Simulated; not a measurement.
Question: The protactinium ion Pa3+ is in [Rn] 5f2. Calculated with a radial shooting solver on a logarithmic mesh with Libxc functionals: scalar-relativistic Kohn-Sham, r2SCAN, spin-polarised, spherical densities, finite nucleus; meta-GGA in the generalised Kohn-Sham scheme; Fermi nuclear charge, rms radius of each element as measured or else 0.836 A^(1/3) + 0.57 fm. Open shells are filled with parallel spins first. One electron is removed from 6s, 6p, 5f, 5d in turn, with full relaxation. Which removal costs least, and what does each cost?

Answer: 5f 31.005 eV; 6p 49.599 eV; 6s 74.025 eV; 5d 124.79 eV. The 5f electron leaves first.

Cost: 5 timed runs behind this needed 0.3 to 0.32 s of wall time each (median 0.3 s), on one thread (processor not recorded).
